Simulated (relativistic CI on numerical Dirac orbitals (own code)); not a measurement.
# Inner-shell lines of Th59+

Calculated at this level of theory: Dirac-Coulomb-Breit CI, KLI orbitals optimised for each configuration, a model potential for QED, unscaled Slater integrals (own radial code, finite nucleus).

Configurations in the expansion (outside the closed core [Ne] 3s2 3d10): 3p6 4s2 4p, 3p5 4s2 4p 4d, 3p5 4s2 4p 5s, 3p5 4s2 4p 5d, 3p6 4s 4p2, 3p5 4s 4p2 5s. Levels of other configurations are missing.

The table holds the strongest lines. The upper levels have an inner-shell vacancy. Auger decay, open to those above the ionisation limit, is not computed, and radiative decays to configurations outside the model are missing too. Absolute energies can be off by a few tenths of a per cent, so close lines can change order. LS names give the leading component, which can be well under half, for lower levels too. Brackets number the levels in order of energy.

```
E (eV)                       Upper                   Lower   A (s⁻¹)  gA (s⁻¹)
3857.2   3p5 4s2 4p 4d 2D_5/2 [40]  3p6 4s2 4p 2P°_3/2 [3]  1.13e+14  6.78e+14
3863.9   3p5 4s2 4p 4d 2P_3/2 [42]  3p6 4s2 4p 2P°_3/2 [3]  8.83e+13  3.53e+14
3865.6   3p5 4s2 4p 4d 2P_1/2 [21]  3p6 4s2 4p 2P°_1/2 [1]  2.95e+14  5.89e+14
3867.0   3p5 4s2 4p 4d 2D_5/2 [44]  3p6 4s2 4p 2P°_3/2 [3]  1.65e+14  9.90e+14
3867.1   3p5 4s2 4p 4d 2D_3/2 [23]  3p6 4s2 4p 2P°_1/2 [1]  2.88e+14  1.15e+15
3867.5   3p5 4s2 4p 4d 2P_1/2 [45]  3p6 4s2 4p 2P°_3/2 [3]  1.76e+14  3.52e+14
3877.8   3p5 4s2 4p 4d 2P_3/2 [47]  3p6 4s2 4p 2P°_3/2 [3]  1.82e+14  7.26e+14
3881.7   3p5 4s2 4p 4d 2S_1/2 [49]  3p6 4s2 4p 2P°_3/2 [3]  1.19e+14  2.38e+14
4625.3   3p5 4s2 4p 4d 2D_3/2 [54]  3p6 4s2 4p 2P°_1/2 [1]  1.19e+14  4.75e+14
4635.9   3p5 4s2 4p 4d 4D_3/2 [69]  3p6 4s2 4p 2P°_3/2 [3]  7.03e+13  2.81e+14
4637.1   3p5 4s2 4p 4d 2D_5/2 [70]  3p6 4s2 4p 2P°_3/2 [3]  1.16e+14  6.98e+14
4637.4   3p5 4s2 4p 4d 4P_1/2 [71]  3p6 4s2 4p 2P°_3/2 [3]  1.23e+14  2.45e+14
4640.1   3p5 4s2 4p 4d 2P_1/2 [55]  3p6 4s2 4p 2P°_1/2 [1]  1.25e+14  2.50e+14
5190.3   3p5 4s2 4p 5d 2D_3/2 [99]  3p6 4s2 4p 2P°_1/2 [1]  5.87e+13  2.35e+14
5191.6  3p5 4s2 4p 5d 2D_3/2 [102]  3p6 4s2 4p 2P°_1/2 [1]  9.84e+13  3.94e+14
5191.6  3p5 4s2 4p 5d 2P_1/2 [103]  3p6 4s2 4p 2P°_1/2 [1]  1.57e+14  3.13e+14
5194.5  3p5 4s2 4p 5d 2D_5/2 [149]  3p6 4s2 4p 2P°_3/2 [3]  1.19e+14  7.15e+14
5194.5  3p5 4s2 4p 5d 2P_3/2 [150]  3p6 4s2 4p 2P°_3/2 [3]  1.48e+14  5.93e+14
5196.4  3p5 4s2 4p 5d 2S_1/2 [152]  3p6 4s2 4p 2P°_3/2 [3]  1.61e+14  3.22e+14
5992.8  3p5 4s2 4p 5d 2D_5/2 [215]  3p6 4s2 4p 2P°_3/2 [3]  7.37e+13  4.42e+14
```

Run time: the run behind this took 0.3 s on one thread (processor not recorded).
